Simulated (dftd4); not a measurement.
Br₃In, charge -1, doublet, at a GFN2-xTB geometry (such geometries of metal compounds can be far from the true shape) (a state made from the parent by changing its charge; the spin is typed, not shown lowest).

Here is a job for dftd4.
```
$ dftd4 mol.xyz --func r2scan --charge -1 --json dftd4.json --noedisp --property

# file mol.xyz
4

In    -0.24213934     0.26632762     0.54429888
Br    -1.91918111    -1.62269899    -0.42487162
Br     0.10708824     2.14779252    -1.36837256
Br     2.15108795    -0.89795219     1.03122575
```

Task: What partial charges in atom order does dftd4 with D4 for r2scan give?

Result: In1 0.49, Br2 -0.50, Br3 -0.50, Br4 -0.50

Task: What dispersion energy does D4 for r2scan give?

Result: -0.82 kcal/mol
